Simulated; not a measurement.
All-electron atom: Pu+ in [Rn] 5f6 7s1. Calculated with a radial shooting solver on a logarithmic mesh with Libxc functionals: Dirac Kohn-Sham, LDA (Slater exchange, Perdew-Wang correlation), spin-unpolarised, spherical densities, point nucleus; open shells fill j = l - 1/2 first.

Unscreened Slater integrals over Kohn-Sham orbitals (cm^-1). Large and small components are both included. Empty in this configuration: 5f7/2.

\begin{tabular}{lr}
integral & value \\ \hline
F0(5f5/2,5f5/2) & 144570 \\
F2(5f5/2,5f5/2) & 69502 \\
F4(5f5/2,5f5/2) & 44645 \\
F0(5f5/2,7s1/2) & 66115 \\
G3(5f5/2,7s1/2) & 4968.4 \\
F0(5f5/2,6p3/2) & 118300 \\
F2(5f5/2,6p3/2) & 52320 \\
G2(5f5/2,6p3/2) & 36344 \\
G4(5f5/2,6p3/2) & 26282 \\
F0(5f5/2,6p1/2) & 130920 \\
G2(5f5/2,6p1/2) & 47756 \\
F0(5f5/2,5f7/2) & 141720 \\
F2(5f5/2,5f7/2) & 67873 \\
F4(5f5/2,5f7/2) & 43525 \\
G2(5f5/2,5f7/2) & 67790 \\
G4(5f5/2,5f7/2) & 43485 \\
G6(5f5/2,5f7/2) & 31653 \\
F0(7s1/2,7s1/2) & 52855 \\
F0(7s1/2,6p3/2) & 64190 \\
G1(7s1/2,6p3/2) & 8104.6 \\
F0(7s1/2,6p1/2) & 65359 \\
G1(7s1/2,6p1/2) & 4501.8 \\
F0(7s1/2,5f7/2) & 65813 \\
G3(7s1/2,5f7/2) & 5449.7 \\
F0(6p3/2,6p3/2) & 106530 \\
F2(6p3/2,6p3/2) & 57948 \\
F0(6p3/2,6p1/2) & 113950 \\
G2(6p3/2,6p1/2) & 57979 \\
F0(6p3/2,5f7/2) & 116770 \\
F2(6p3/2,5f7/2) & 52354 \\
G2(6p3/2,5f7/2) & 37418 \\
G4(6p3/2,5f7/2) & 26879 \\
F0(6p1/2,6p1/2) & 123870 \\
F0(6p1/2,5f7/2) & 128900 \\
G4(6p1/2,5f7/2) & 34184 \\
F0(5f7/2,5f7/2) & 139010 \\
F2(5f7/2,5f7/2) & 66384 \\
F4(5f7/2,5f7/2) & 42513 \\
F6(5f7/2,5f7/2) & 30924 \\
\end{tabular}

Timing: the calculation behind this took 0.29 s (wall time) on one thread (processor not recorded).
